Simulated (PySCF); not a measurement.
**Solvent effects on NMR parameters**

Mapped SMILES: `[CH3:1][c:2]1[cH:3][cH:4][c:5]2[nH:6][cH:7][cH:8][c:9]2[cH:10]1`. Hydrogens are named by the atom that carries them.

GIAO PBE0/pcSseg-1 in PySCF 2.14.0 with density-fitted response routines on one PBE0-D3(BJ)/def2-SVP conformer, non-relativistic, equivalent nuclei averaged. Solvents enter as an IEF-PCM continuum (dichloromethane with ε = 8.9, methanol with ε = 32.6) around the gas-phase geometry. Shifts are referred to TMS computed in the same medium.

In dichloromethane, δ in ppm: C5 137.4, C2 134.7, C9 132.3, C7 130.7, C3 129.1, C10 126.0, C4 116.1, C8 106.0, C1 23.6, H(N6) 8.06, H(C10) 7.73, H(C4) 7.59, H(C7) 7.39, H(C3) 7.32. Dipole moment 2.59 D.

**Question.** How does each δ change in the more polar medium?

**Answer.** 
```
 atoms                                         environment  Δδ, methanol
    C5                         ring-fusion aromatic carbon          +0.1
    C2                         substituted aromatic carbon          +0.2
    C9                         ring-fusion aromatic carbon           0.0
    C7                 aromatic CH next to a ring nitrogen          +0.7
    C3                                         aromatic CH          +0.1
   C10                                         aromatic CH           0.0
    C4                                         aromatic CH          +0.5
    C8                                         aromatic CH          -0.2
    C1                   methyl carbon on an aromatic ring           0.0
 H(N6)            hydrogen on a pyrrole-type ring nitrogen         +0.14
H(C10)                          hydrogen on an aromatic CH         +0.02
 H(C4)                          hydrogen on an aromatic CH         +0.06
 H(C7)  hydrogen on an aromatic CH next to a ring nitrogen         +0.07
 H(C3)                          hydrogen on an aromatic CH         +0.03
```

Changes are relative to dichloromethane. The dipole moment becomes 2.71 D in methanol.

**Question.** Which nuclei move most (in ppm), and what does the model miss?

**Answer.** C7 (aromatic CH next to a ring nitrogen, +0.7 ppm) in methanol. A continuum only polarises the solute; specific hydrogen bonds, the anisotropy of aromatic solvents and changes of geometry or conformer are outside it.

Run times: of two timed runs behind this (PBE0/pcSseg-1 NMR shielding; inputs of 19 atoms), the shorter took 1.7 min of wall time and the longer 1.9 min, on one thread (processor not recorded).
